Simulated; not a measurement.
Cost and result up the ladder for Al(NMe2)3 (C₆H₁₈AlN₃) (28 atoms). Charge 0, multiplicity 1. Geometry: r2SCAN-D4/def2-SVP.

```xyz
28

Al   -0.001    0.000   -0.002
N    -0.583   -1.543   -0.700
C    -0.599   -2.795    0.024
C    -1.091   -1.677   -2.048
H    -1.624   -3.216    0.102
H    -0.220   -2.659    1.050
H     0.028   -3.572   -0.464
H    -1.053   -0.712   -2.579
H    -0.500   -2.406   -2.643
H    -2.144   -2.029   -2.068
N    -0.665    1.557   -0.586
C     0.074    2.800   -0.566
C    -1.996    1.713   -1.129
H     0.184    3.233   -1.583
H     1.088    2.647   -0.162
H    -0.422    3.575    0.058
H    -2.539    0.753   -1.120
H    -2.599    2.441   -0.545
H    -1.983    2.080   -2.178
N     1.246   -0.015    1.283
C     2.249   -1.047    1.418
C     1.362    1.006    2.301
H     3.279   -0.636    1.351
H     2.145   -1.803    0.622
H     2.181   -1.577    2.392
H     0.577    1.771    2.182
H     1.261    0.584    3.324
H     2.343    1.526    2.266
```

The program on 2 threads of AMD EPYC 7R13 on a shared host and a share (18 GiB) of an NVIDIA H100 80GB HBM3. Times are rough, and most runs start from the orbitals of an earlier one. r2SCAN0-D4/def2-TZVP serves as the yardstick here, not as an exact answer. Differences are given only for rows in sets of like size (and for xTB, whose basis is part of the method), since another set adds its own error. Binding counts from free atoms at the same level (Al doublet, N quartet, C triplet, H doublet; other spins of the atoms weren't run), without zero-point energy or a counterpoise term.

B3LYP takes the VWN-RPA correlation. HSE06 is defined as in plane-wave codes, on full-range PBE exchange. Correlated methods freeze 14 core orbitals. Single mean-field runs in def2-TZVP are fitted with def2-universal-jkfit.

Correlated methods converge slowly with the basis.

| level | functions | wall time | binding energy per atom (eV) | difference from r2SCAN0-D4/def2-TZVP (eV) |
| --- | --- | --- | --- | --- |
| PBE0-D4/def2-TZVP | 424 | 1.7 s | 3.95 | 0.07 |
| HF/6-31G | 130 | 2.3 s | 2.67 | – |
| BHLYP-D4/def2-TZVP | 424 | 2.5 s | 3.84 | -0.04 |
| r2SCAN-D4/def2-TZVP | 424 | 2.5 s | 3.93 | 0.05 |
| B3LYP-D4/6-31G | 130 | 2.6 s | 3.84 | – |
| PBE-D4/def2-TZVP (with forces) | 424 | 2.8 s | 4.01 | 0.13 |
| HSE06-D4/def2-TZVP (with forces) | 424 | 2.9 s | 3.95 | 0.07 |
| PBE-D4/def2-SVP | 234 | 2.9 s | 4.05 | – |
| PBE0-D4/def2-SVP | 234 | 3 s | 3.99 | – |
| r2SCAN0-D4/def2-TZVP | 424 | 3.3 s | 3.88 | 0.00 |
| CCSD(T)/def2-TZVP | 424 | 48 s | 3.79 | -0.09 |
